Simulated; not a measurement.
Kinetic energies: the exact non-interacting value of the Kohn-Sham orbitals and orbital-free approximations, as 100 (|E| - |E exact|)/|E exact|, negative where the magnitude is too small. Species: Og [Rn] 5f14 6d10 7s2 7p6; Ge2+ [Ar] 3d10 4s2. Method: non-relativistic Kohn-Sham, exchange-only LDA, spin-polarised, spherical densities, point nucleus; computed with a radial shooting solver on a logarithmic mesh with Libxc functionals. Every spin shell is full or empty, so the densities are truly spherical. Functionals are evaluated on that one density, not self-consistently.

functional            Og     Ge2+
exact (hartree)  46303.5  2070.17
Thomas-Fermi       -4.08    -6.19
von Weizsacker    -68.96   -51.75
TF + vW/5          +2.13    +3.46
LC94               +0.03    -0.06
APBEK              +0.03    +0.02
revAPBEK           +0.15    +0.25
Perdew 92          -0.62    -0.81
Thakkar            -0.89    -0.53
Pearson            -0.74    -1.22
LKT               +13.74   +22.76
PG1               +10.67   +18.00
Ernzerhof          -0.46    -0.46

Timing: of two timed runs behind this, the shorter took 0.17 s of wall time and the longer 0.35 s, on one thread (processor not recorded).
